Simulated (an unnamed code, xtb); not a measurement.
Species: PbI2, charge 0, multiplicity 3. This is an excited triplet: at this geometry the singlet lies 2.32 eV lower at RI-MP2/CBS(def2-TZVPPD,def2-QZVPPD)+[CCSD(T)-MP2]/def2-TZVPPD. SMILES: [Pb]([I])[I]

Atoms: Pb1, I2, I3. Bonds: Pb1-I2, Pb1-I3.

Optimised bond lengths (Å) and angles (degrees) at several levels: GFN-FF with xtb; GFN1-xTB with xtb; B3LYP-D3(BJ)/def2-TZVP with the unnamed code. GFN-FF is a force field and takes no account of the spin state, so its geometry is not specific to the triplet. None of the levels includes spin–orbit coupling.

| coordinate | GFN-FF | GFN1-xTB | B3LYP-D3(BJ)/def2-TZVP |
|---|---|---|---|
| Pb1-I2 | 2.842 | 2.906 | ? |
| I2-Pb1-I3 | 110.8 | 108.8 | ? |

### Question
Complete the blanks.

### Answer

- Pb1-I2, B3LYP-D3(BJ)/def2-TZVP: 2.898
- I2-Pb1-I3, B3LYP-D3(BJ)/def2-TZVP: 124.3
